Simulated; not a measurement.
`[AlH2][SiH]([SiH3])O[SiH3]` + `N=C=O` → `O=C=[N][AlH2]` + `[SiH3]O[SiH2][SiH3]` at 600 K and 1 bar (cleavage of the Al–Si bond).

Calculated with an electronic-structure code (gas phase, PBE0-D4/def2-TZVP geometries, no zero-point term in ΔE). CCSD(T)/CBS is the MP2 limit (def2-TZVPP, def2-QZVPP) plus CCSD(T) − MP2 in def2-TZVPP, frozen cores. This one scheme is used for every species. Each species was taken in one conformer, which may not be the lowest.

```
                     species  CCSD(T)/CBS energy (Eh)  H − E (kJ/mol)  S (J/(mol·K))
`[AlH2][SiH]([SiH3])O[SiH3]`              -1189.88644           295.8          599.5
                     `N=C=O`               -168.51995            83.3          274.5
             `O=C=[N][AlH2]`               -411.17628           113.4          359.7
       `[SiH3]O[SiH2][SiH3]`               -947.28799           261.8          505.5
```

H − E and S are ideal-gas, rigid-rotor, harmonic terms from PBE0-D4/def2-TZVP, for one conformer and one mirror image of each species. 1 Eh = 2625.50 kJ/mol, R = 8.31446 J/(mol·K).

Q: By hand: ΔE, ΔH, ΔS and ΔG.

A: ΔE = (-411.17628) + (-947.28799) − (-1189.88644) − (-168.51995) = -0.05788 Eh = -152.0 kJ/mol. Δ(H − E) = 113.4 + 261.8 − 295.8 − 83.3 = -3.9, so ΔH = -155.9 kJ/mol. ΔS = 359.7 + 505.5 − 599.5 − 274.5 = -8.8 J/(mol·K). ΔG = -155.9 − 600 × (-8.8)/1000 = -150.6 kJ/mol.

Q: By hand: the equilibrium constant, and the temperature at which ΔG would vanish if ΔH and ΔS stayed fixed.

A: log₁₀ K = −ΔG/(RT ln 10) = 13.1. ΔG = 0 at ΔH/ΔS = 17716 K, far beyond where these terms or the molecules hold.

The number of gas molecules stays the same, so ΔS is small and ΔH decides. A doubt of 5 kJ/mol in ΔE shifts log₁₀ K by 0.4 here. Other conformers and mirror images would add mixing entropy, several J/(mol·K) or more a flexible species. Modes under 60 cm⁻¹, often nearly free rotors, make the harmonic entropy too high. These are equilibria of isolated gas molecules and say nothing of rates. Largest T1 diagnostic: 0.018 (customary marks: 0.02 for closed shells, 0.045 for open ones).

Wall-clock times of runs on species here (4 to 14 atoms): PBE0-D4/def2-TZVPP single point (4 runs), 1.1 to 3.7 s each on 2 to 4 threads; PBE0-D4/def2-TZVP relaxation (4 runs), 9 s to 3.1 min each on 2 to 4 threads; CCSD(T)/def2-QZVPP single point, 28 s on 2 threads; PBE0-D4/def2-TZVP vibrational analysis (4 runs), 16 s to 3 min each on 2 to 4 threads. They ran on AMD EPYC 7R13 or Intel Xeon 6975P-C (where recorded). Some hosts were shared, and the program was a development build.
